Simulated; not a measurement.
Geometry optimisation, DFT PBE, scalar-relativistic, plane waves, PAW.

The input (input.yaml):

```yaml
crystal:
  lattice:
    - [11.518769, 0.0, 0.0]
    - [3.83959, 6.650365, 0.0]
    - [0.0, 0.0, 18.128765]
  atoms:
    - { symbol: H, position: [0.1111111, 0.1666667, 0.055161] }
    - { symbol: H, position: [0.4444444, 0.1666667, 0.055161] }
    - { symbol: H, position: [0.7777778, 0.1666667, 0.055161] }
    - { symbol: H, position: [0.1111111, 0.6666667, 0.055161] }
    - { symbol: H, position: [0.4444444, 0.6666667, 0.055161] }
    - { symbol: H, position: [0.7777778, 0.6666667, 0.055161] }
    - { symbol: Si, position: [0.1111111, 0.1666667, 0.1379024] }
    - { symbol: Si, position: [0.4444444, 0.1666667, 0.1379024] }
    - { symbol: Si, position: [0.7777778, 0.1666667, 0.1379024] }
    - { symbol: Si, position: [0.1111111, 0.6666667, 0.1379024] }
    - { symbol: Si, position: [0.4444444, 0.6666667, 0.1379024] }
    - { symbol: Si, position: [0.7777778, 0.6666667, 0.1379024] }
    - { symbol: Si, position: [-0.1111111, 0.3333333, 0.181135] }
    - { symbol: Si, position: [0.2222222, 0.3333333, 0.181135] }
    - { symbol: Si, position: [0.5555556, 0.3333333, 0.181135] }
    - { symbol: Si, position: [-0.1111111, 0.8333333, 0.181135] }
    - { symbol: Si, position: [0.2222222, 0.8333333, 0.181135] }
    - { symbol: Si, position: [0.5555556, 0.8333333, 0.181135] }
    - { symbol: Si, position: [-0.1111111, 0.3333333, 0.3108326] }
    - { symbol: Si, position: [0.2222222, 0.3333333, 0.3108326] }
    - { symbol: Si, position: [0.5555556, 0.3333333, 0.3108326] }
    - { symbol: Si, position: [-0.1111111, 0.8333333, 0.3108326] }
    - { symbol: Si, position: [0.2222222, 0.8333333, 0.3108326] }
    - { symbol: Si, position: [0.5555556, 0.8333333, 0.3108326] }
    - { symbol: Si, position: [0.0, 0.0, 0.3540652] }
    - { symbol: Si, position: [0.3333333, 0.0, 0.3540652] }
    - { symbol: Si, position: [0.6666667, 0.0, 0.3540652] }
    - { symbol: Si, position: [0.0, 0.5, 0.3540652] }
    - { symbol: Si, position: [0.3333333, 0.5, 0.3540652] }
    - { symbol: Si, position: [0.6666667, 0.5, 0.3540652] }
    - { symbol: F, position: [0.3333333, 0.0, 0.4483904] }
    - { symbol: F, position: [0.6666667, 0.0, 0.4483904] }
    - { symbol: F, position: [0.0, 0.5, 0.4483904] }
    - { symbol: F, position: [0.3333333, 0.5, 0.4483904] }
    - { symbol: F, position: [0.6666667, 0.5, 0.4483904] }
    - { symbol: Ge, position: [0.6736167, 0.2538136, 0.436255], spin: 1.0 }
magnetization:
  spin_polarized: true
basis:
  ecutwfc: 420.0
kpoints:
  mp_grid: { grid: [1, 2, 1] }
hamiltonian:
  xc: pbe
  pseudopotentials: { kind: paw, paw: { folder: soft_1 } }
scf:
  occupations: { method: gaussian, width: 0.05 }
  lower_state_search: "off"
relax:
  f_tol: 0.03
  max_steps: 60
  adjacent_minimum: "off"
  constraints: [{ sites: [0, 1, 2, 3, 4, 5, 6, 7, 8, 9, 10, 11] }]
```

Launched with:

```bash
$ dft run input.yaml --threads 4 --pin off --max-ram 10240MiB --backend cpu --events-out ev --progress --plain --runs-dir out
```

Question: Where does it end, and by what steps?

Answer: The run converged. The force dipped under the threshold on the way, but the program's further checks kept it going. Limits of this set-up: coarse k mesh, thin slab, slab without dipole correction, a typed lattice constant that wasn't relaxed here. After 19 steps the energy has fallen by 3.857 eV; Ge36 moved furthest, 2.90 Å. Parted: Si21–Ge36 (2.56 → 5.05 Å), Si27–Ge36 (2.49 → 4.46 Å), Si30–Ge36 (2.38 → 3.91 Å), F32–Ge36 (2.00 → 3.85 Å), F35–Ge36 (1.86 → 3.06 Å). Joined: Si25–Ge36 (3.58 → 2.42 Å).

```tsv
step	energy less start (eV)	largest force component (eV/Å)	accepted
0	0.0000	3.534	yes
1	-1.7059	1.606	yes
2	-2.4366	0.708	yes
3	-2.7439	0.691	yes
4	-2.9926	0.802	yes
5	-3.2150	0.686	yes
6	-3.3969	0.506	yes
7	-3.5424	0.393	yes
8	-3.6501	0.287	yes
9	-3.7137	0.245	yes
10	-3.7758	0.151	yes
11	-3.8096	0.110	yes
12	-3.8273	0.057	yes
13	-3.8357	0.067	yes
14	-3.8414	0.082	yes
15	-3.8486	0.113	yes
16	-3.8548	0.111	yes
17	-3.8414	0.279	no
18	-3.8567	0.023	yes
19	-3.8570	0.014	yes
```

```xyz
36
Lattice="11.5188 0.0000 0.0000 3.8396 6.6504 0.0000 0.0000 0.0000 18.1288" Properties=species:S:1:pos:R:3
H 1.920 1.108 1.000
H 5.759 1.108 1.000
H 9.599 1.108 1.000
H 3.840 4.434 1.000
H 7.679 4.434 1.000
H 11.519 4.434 1.000
Si 1.920 1.108 2.500
Si 5.759 1.108 2.500
Si 9.599 1.108 2.500
Si 3.840 4.434 2.500
Si 7.679 4.434 2.500
Si 11.519 4.434 2.500
Si 0.000 2.215 3.252
Si 3.839 2.219 3.266
Si 7.679 2.220 3.270
Si 1.917 5.543 3.262
Si 5.758 5.545 3.272
Si 9.598 5.542 3.263
Si 0.015 2.197 5.605
Si 3.846 2.237 5.630
Si 7.680 2.238 5.639
Si 1.943 5.576 5.617
Si 5.736 5.592 5.634
Si 9.601 5.556 5.627
Si -0.012 0.007 6.529
Si 3.836 0.018 6.389
Si 7.687 0.012 6.383
Si 1.912 3.351 6.356
Si 5.758 3.371 6.383
Si 9.630 3.326 6.357
F 3.833 -0.003 8.019
F 7.677 -0.019 8.013
F 1.882 3.364 7.994
F 5.743 3.367 8.015
F 9.718 3.271 7.999
Ge 11.354 0.815 8.800
```

Whether the end is a true minimum wasn't checked by a vibrational analysis.

Run time: 3.9 min on 4 threads of Arm Neoverse V2, with other jobs on the host, peak memory 2.9 GiB.
